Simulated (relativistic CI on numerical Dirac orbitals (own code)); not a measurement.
Computed by Dirac-Coulomb-Breit CI, KLI orbitals optimised for each configuration, model QED, unscaled Slater integrals (own radial code, finite nucleus).

The strongest absorption lines from the ground level of an ion, among the configurations computed and to levels below about 253 eV (vacuum wavelength in Å, gf): 51.353 (0.17), 51.356 (0.091), 52.119 (0.14), 59.685 (2.4), 60.375 (1.8), 61.302 (1.3), 62.824 (0.39), 65.108 (0.24).

**Question.** Which ion is it?
A. Mt³⁴⁺
B. Sg³¹⁺
C. Mt³²⁺
D. Mt³⁶⁺

**Answer.** A. Mt³⁴⁺ has 75 electrons and the ground level 5s²5p⁶5d⁷ ⁴F9/2; the strongest line goes to 5s²5p⁶5d⁶5f ⁴G°11/2. The pattern of lines fixes the number of electrons, and along that sequence the line energies rise steadily with the charge (about as its square where n changes within one kind of shell, about linearly where n is kept but much faster in heavy ions where fine structure, which grows about as Z⁴, sets the gap, and irregularly where shells cross), which fixes Z. Configurations outside the model, such as inner-shell arrays, can give stronger lines. At this charge energies of transitions that change n are usually good to better than 1 %, and those within a shell (Δn = 0) to a few per cent. Terms inside the open d or f shell come out 10 to 20 % too wide with unscaled integrals.

LS names give the leading component of a level, which can be under half, so a name can repeat, a term be missing and a line seem to break the LS rules.

The calculation behind this needed 3.8 s of wall time on one thread (processor not recorded).
